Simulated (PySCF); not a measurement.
A table of computed properties in which two entries of one column were swapped by mistake.

```csv
no.,species (SMILES),level of the electronic properties,smallest rotational constant,dipole moment,HOMO energy,HOMO–LUMO gap
1,C#C[C@@H](C#CC)NC,PBE0/pcSseg-1,0.933 GHz,1.93 D,-6.66 eV,7.34 eV
2,C=C1[SiH2]C[Si@H]1C(F)(F)F,PBE0/pcSseg-1,1.486 GHz,2.90 D,-8.02 eV,6.63 eV
3,C=C[C@@H]1CN[SiH2]C1,PBE0/pcSseg-1,1.132 GHz,0.73 D,-6.54 eV,6.91 eV
4,C#CC[C@@H](C)CC#N,CAM-B3LYP/def2-SVPD,1.166 GHz,3.89 D,-9.45 eV,10.45 eV
5,O=C(O)CC(Cl)Cl,CAM-B3LYP/def2-SVPD,0.885 GHz,2.44 D,-10.14 eV,10.66 eV
6,C#C[C@@H]1[C@H](N)[C@@H]1C=C,CAM-B3LYP/def2-SVPD,0.722 GHz,0.71 D,-7.89 eV,8.80 eV
7,NCc1ccccc1,wB97X-D/def2-SVPD,1.238 GHz,1.24 D,-8.57 eV,10.00 eV
```

Geometries and rotational constants: GFN2-xTB. All species are isolated and taken at one optimised geometry, non-relativistic unless stated. Electronic properties by PySCF.

Dipoles, sizes and rotational constants follow the conformer. The torsions of the flexible species, by atom-mapped SMILES:
- `[CH:1]#[C:2][C@@H:3]([C:4]#[C:5][CH3:6])[NH:7][CH3:8]`: C2–C3–N7–C8 174°
- `[CH2:1]=[C:2]1[SiH2:3][CH2:4][Si@H:5]1[C:6]([F:7])([F:8])[F:9]`: C4–Si5–C6–F7 46°
- `[CH:1]#[C:2][CH2:3][C@@H:4]([CH3:5])[CH2:6][C:7]#[N:8]`: C2–C3–C4–C5 175°, C3–C4–C6–C7 -63°
- `[O:1]=[C:2]([OH:3])[CH2:4][CH:5]([Cl:6])[Cl:7]`: O1–C2–C4–C5 31°, C2–C4–C5–Cl6 -169°, H–O3–C2–O1 0°
- `[CH:1]#[C:2][C@@H:3]1[C@H:4]([NH2:5])[C@@H:6]1[CH:7]=[CH2:8]`: C4–C6–C7–C8 -141°, H–N5–C4–C3 -34°, H–N5–C4–C3 85°
- `[NH2:1][CH2:2][c:3]1[cH:4][cH:5][cH:6][cH:7][cH:8]1`: N1–C2–C3–C4 -88°, H–N1–C2–C3 59°, H–N1–C2–C3 -59°

The conformers of `C=C[C@@H]1CN[SiH2]C1` aren't listed.

Q: Which two entries changed places?

A: The smallest rotational constant of rows 2 and 6. The true values are 0.722 GHz for `C=C1[SiH2]C[Si@H]1C(F)(F)F` (16 atoms, 86 electrons) and 1.486 GHz for `C#C[C@@H]1[C@H](N)[C@@H]1C=C` (17 atoms, 58 electrons), the smallest and the largest in that column.

Q: Restore the column in rising order.

A: row 2: 0.722 GHz, row 5: 0.885 GHz, row 1: 0.933 GHz, row 3: 1.132 GHz, row 4: 1.166 GHz, row 7: 1.238 GHz, row 6: 1.486 GHz.

Q: Give the restored column in cm⁻¹.

A: row 1: 0.0311 cm⁻¹, row 2: 0.0241 cm⁻¹, row 3: 0.0378 cm⁻¹, row 4: 0.0389 cm⁻¹, row 5: 0.0295 cm⁻¹, row 6: 0.0496 cm⁻¹, row 7: 0.0413 cm⁻¹.

Wall times: TDDFT wB97X-D/def2-SVPD (17 atoms), 62 s; TDDFT CAM-B3LYP/def2-SVPD (3 runs, 11 to 17 atoms), 37 s to 1.8 min each; PBE0/pcSseg-1 NMR shielding (3 runs, 16 to 18 atoms), 31 s to 2.1 min each. They ran on one thread of various AMD EPYC, Arm Neoverse and Intel Xeon processors (where recorded). The times give a sense of scale, and aren't a controlled comparison. Some hosts were shared with other jobs.
